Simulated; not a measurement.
# Molecular dynamics of CH$_{2}$OSe

input.yaml

```yaml
crystal:
  periodic: [false, false, false]
  atoms:
    - { symbol: C, position_ang: [-0.173488, 0.209897, -0.133163] }
    - { symbol: O, position_ang: [-1.214464, 0.04971, 0.595344] }
    - { symbol: Se, position_ang: [0.913329, -1.457077, 0.328204] }
    - { symbol: H, position_ang: [-0.207931, 0.460715, -1.210611] }
    - { symbol: H, position_ang: [0.682553, 0.736746, 0.420225] }
basis:
  gaussian: { orbitals: def2-mTZVP }
hamiltonian:
  xc: pbe
  dispersion: d4
md:
  timestep: 0.5
  n_steps: 200
  ensemble: nve
  temperature: 100.0
  initial_velocities: maxwell_boltzmann
  seed: 11822
```

Launched with:

```bash
$ dft run input.yaml --threads 1 --pin off --max-ram 2048MiB --backend cpu --events-out ev --progress --plain --runs-dir out
```

It starts at the highest image of a converged band. Of that band: Neighbouring images differ by up to 1.8 eV, so the band resolves the path poorly. A vibrational analysis at the climbing image gives one clearly imaginary mode, 1385i cm⁻¹: a first-order saddle point.

Output, in part (step lines, the closing report, with atoms numbered from 0):

```
md step     0: t =     0.00 fs  T =   100.0 K  F+E_penalty+E_count = -68450.58515662 eV  E_kin = 0.038778 eV  conserved = -68450.54637862 eV  (134 SCF iters)
md step     1: t =     0.50 fs  T =    99.5 K  F+E_penalty+E_count = -68450.58494901 eV  E_kin = 0.038578 eV  conserved = -68450.54637114 eV  (39 SCF iters)
md step     2: t =     1.00 fs  T =    97.8 K  F+E_penalty+E_count = -68450.58427528 eV  E_kin = 0.037921 eV  conserved = -68450.54635447 eV  (39 SCF iters)
md step     3: t =     1.50 fs  T =    95.6 K  F+E_penalty+E_count = -68450.58338822 eV  E_kin = 0.037056 eV  conserved = -68450.54633205 eV  (38 SCF iters)
md step     4: t =     2.00 fs  T =    93.7 K  F+E_penalty+E_count = -68450.58263332 eV  E_kin = 0.036325 eV  conserved = -68450.54630825 eV  (38 SCF iters)
md step     5: t =     2.50 fs  T =    93.1 K  F+E_penalty+E_count = -68450.58238054 eV  E_kin = 0.036093 eV  conserved = -68450.54628706 eV  (38 SCF iters)
md step     6: t =     3.00 fs  T =    94.6 K  F+E_penalty+E_count = -68450.58296319 eV  E_kin = 0.036693 eV  conserved = -68450.54627053 eV  (37 SCF iters)
md step     7: t =     3.50 fs  T =    99.0 K  F+E_penalty+E_count = -68450.58464648 eV  E_kin = 0.038388 eV  conserved = -68450.54625807 eV  (36 SCF iters)
[... lines left out ...]
Total energy: -68452.99563125 eV, -2515.6011903414 hartree
Atom 0 at    -0.665700    -0.282953    -0.243174 Å, force    -1.130582     1.001393     0.867262 eV/Å
Atom 1 at    -1.152996     0.367461     0.678142 Å, force     0.274708    -1.108466    -2.304366 eV/Å
Atom 2 at     0.992928    -1.400574     0.318942 Å, force     0.151644     0.394450    -1.671344 eV/Å
Atom 3 at    -1.122763    -0.282627    -1.403567 Å, force     1.300492    -0.125465     2.410950 eV/Å
Atom 4 at     0.250654    -2.117306     1.335466 Å, force    -0.596262    -0.161912     0.697498 eV/Å
Dipole moment:    -0.051419    -0.175895    -0.234227 e Å
```

The steps, from the saved trajectory:

```json
{"time (fs)": "0", "T (K)": "100", "potential energy less start (eV)": "0.000", "conserved less start (meV/atom)": "0.00"}
{"time (fs)": "3", "T (K)": "95", "potential energy less start (eV)": "0.002", "conserved less start (meV/atom)": "0.02"}
{"time (fs)": "6", "T (K)": "185", "potential energy less start (eV)": "-0.033", "conserved less start (meV/atom)": "0.05"}
{"time (fs)": "9", "T (K)": "609", "potential energy less start (eV)": "-0.197", "conserved less start (meV/atom)": "0.09"}
{"time (fs)": "12", "T (K)": "1722", "potential energy less start (eV)": "-0.628", "conserved less start (meV/atom)": "0.10"}
{"time (fs)": "15", "T (K)": "3583", "potential energy less start (eV)": "-1.352", "conserved less start (meV/atom)": "-0.15"}
{"time (fs)": "18", "T (K)": "5062", "potential energy less start (eV)": "-1.924", "conserved less start (meV/atom)": "0.11"}
{"time (fs)": "21", "T (K)": "6651", "potential energy less start (eV)": "-2.546", "conserved less start (meV/atom)": "-1.09"}
{"time (fs)": "24", "T (K)": "4653", "potential energy less start (eV)": "-1.766", "conserved less start (meV/atom)": "-0.13"}
{"time (fs)": "27", "T (K)": "2576", "potential energy less start (eV)": "-0.959", "conserved less start (meV/atom)": "0.19"}
{"time (fs)": "30", "T (K)": "2845", "potential energy less start (eV)": "-1.064", "conserved less start (meV/atom)": "0.12"}
{"time (fs)": "33", "T (K)": "4824", "potential energy less start (eV)": "-1.836", "conserved less start (meV/atom)": "-0.72"}
{"time (fs)": "36", "T (K)": "3960", "potential energy less start (eV)": "-1.495", "conserved less start (meV/atom)": "0.46"}
{"time (fs)": "39", "T (K)": "5374", "potential energy less start (eV)": "-2.052", "conserved less start (meV/atom)": "-1.33"}
{"time (fs)": "42", "T (K)": "3975", "potential energy less start (eV)": "-1.503", "conserved less start (meV/atom)": "-0.17"}
{"time (fs)": "45", "T (K)": "2110", "potential energy less start (eV)": "-0.779", "conserved less start (meV/atom)": "0.14"}
{"time (fs)": "48", "T (K)": "2298", "potential energy less start (eV)": "-0.852", "conserved less start (meV/atom)": "0.15"}
{"time (fs)": "51", "T (K)": "4293", "potential energy less start (eV)": "-1.630", "conserved less start (meV/atom)": "-0.79"}
{"time (fs)": "54", "T (K)": "3892", "potential energy less start (eV)": "-1.466", "conserved less start (meV/atom)": "0.88"}
{"time (fs)": "57", "T (K)": "5703", "potential energy less start (eV)": "-2.178", "conserved less start (meV/atom)": "-1.12"}
{"time (fs)": "60", "T (K)": "4183", "potential energy less start (eV)": "-1.584", "conserved less start (meV/atom)": "-0.18"}
{"time (fs)": "63", "T (K)": "2613", "potential energy less start (eV)": "-0.974", "conserved less start (meV/atom)": "0.07"}
{"time (fs)": "66", "T (K)": "2852", "potential energy less start (eV)": "-1.068", "conserved less start (meV/atom)": "-0.11"}
{"time (fs)": "69", "T (K)": "2842", "potential energy less start (eV)": "-1.068", "conserved less start (meV/atom)": "-1.04"}
{"time (fs)": "72", "T (K)": "3833", "potential energy less start (eV)": "-1.455", "conserved less start (meV/atom)": "-1.45"}
{"time (fs)": "75", "T (K)": "4004", "potential energy less start (eV)": "-1.515", "conserved less start (meV/atom)": "-0.23"}
{"time (fs)": "78", "T (K)": "2984", "potential energy less start (eV)": "-1.118", "conserved less start (meV/atom)": "0.02"}
{"time (fs)": "81", "T (K)": "3515", "potential energy less start (eV)": "-1.325", "conserved less start (meV/atom)": "-0.07"}
{"time (fs)": "84", "T (K)": "3984", "potential energy less start (eV)": "-1.513", "conserved less start (meV/atom)": "-1.40"}
{"time (fs)": "87", "T (K)": "1855", "potential energy less start (eV)": "-0.677", "conserved less start (meV/atom)": "0.77"}
{"time (fs)": "90", "T (K)": "3333", "potential energy less start (eV)": "-1.258", "conserved less start (meV/atom)": "-0.83"}
{"time (fs)": "93", "T (K)": "2066", "potential energy less start (eV)": "-0.761", "conserved less start (meV/atom)": "0.34"}
{"time (fs)": "96", "T (K)": "3629", "potential energy less start (eV)": "-1.369", "conserved less start (meV/atom)": "-0.13"}
{"time (fs)": "99", "T (K)": "6070", "potential energy less start (eV)": "-2.320", "conserved less start (meV/atom)": "-0.94"}
```

All steps were run. The conserved energy stayed within 1.8 meV per atom of its start (net change -1.6 meV per atom), so the integration is sound. The kinetic energy rose, since the run started high on the potential surface and went downhill. A run of 0.1 ps of so small a system gives no equilibrium averages. The orbitals stay closed-shell, which can raise the energy where a bond breaks towards radicals; this wasn't checked here.

Between its relaxed ends the band would form Se3–H5 and break C1–H5, O2–Se3. These pairs go: Se3–H5 2.21 → 1.45 Å, C1–H5 1.15 → 2.59 Å, O2–Se3 2.62 → 2.80 Å. In the last frame they stand as after the step (other bonds may differ from the relaxed reactants and products). It ends as one piece, CH2OSe. Pairs count as bonded within 1.25 times the sum of covalent radii (0.12 Å more for H–H).

Last frame:

```xyz
5
Properties=species:S:1:pos:R:3
C -0.666 -0.283 -0.243
O -1.153 0.367 0.678
Se 0.993 -1.401 0.319
H -1.123 -0.283 -1.404
H 0.251 -2.117 1.335
```

Time of the run: 11 min on 1 thread of Intel(R) Xeon(R) Processor @ 2.50GHz (Skylake/Cascade Lake), with other jobs on the host, peak memory 0.15 GiB.
